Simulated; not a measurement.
The same redistribution along the group Mg, Zn, Cd.

Gas-phase electronic energies from the program, PBE0-D4/def2-TZVP geometries. CCSD(T)/CBS is the MP2 limit (def2-TZVPP, def2-QZVPP) plus CCSD(T) − MP2 in def2-TZVPP, frozen cores. Functionals use def2-TZVPP. def2 core potentials past Kr. For Br, Cd, Mg, Sn outer-core shells are correlated without core-valence functions, which leaves a few kJ/mol of doubt a bond. Scalar relativity is left out up to krypton. One conformer a species, not always the lowest.

```tsv
reaction	B2PLYP (kJ/mol)	PBE0-D4 (kJ/mol)	CCSD/CBS(def2) (kJ/mol)	LDA (SPW92) (kJ/mol)
`C[O][Mg][NH2]` + `[Cl][SnH]([Cl])[Br]` → `[NH2][Mg][Br]` + `C[O][SnH]([Cl])[Cl]`	-23	-23	-21	-19
`C[O][Zn][NH2]` + `[Cl][SnH]([Cl])[Br]` → `[NH2][Zn][Br]` + `C[O][SnH]([Cl])[Cl]`	-47	-47	-54	-39
`C[O][Cd][NH2]` + `[Cl][SnH]([Cl])[Br]` → `[NH2][Cd][Br]` + `C[O][SnH]([Cl])[Cl]`	-75	-75	-82	-67
```

(1) Give the CCSD(T)/CBS values in the same order. (An estimate is asked.)

Largest T1 diagnostic: 0.016, for `C[O][Zn][NH2]`.

## Answers

(1) Computed: -22, -53, -80 kJ/mol.

Wall times of runs on species here: PBE0-D4/def2-TZVP vibrational analysis (8 runs), 21 s to 3.1 min each. They ran on 2 to 4 threads of various AMD EPYC and Arm Neoverse processors (where recorded), plus one NVIDIA H100 GPU for one of the runs. Some shared hosts and GPUs; development build.
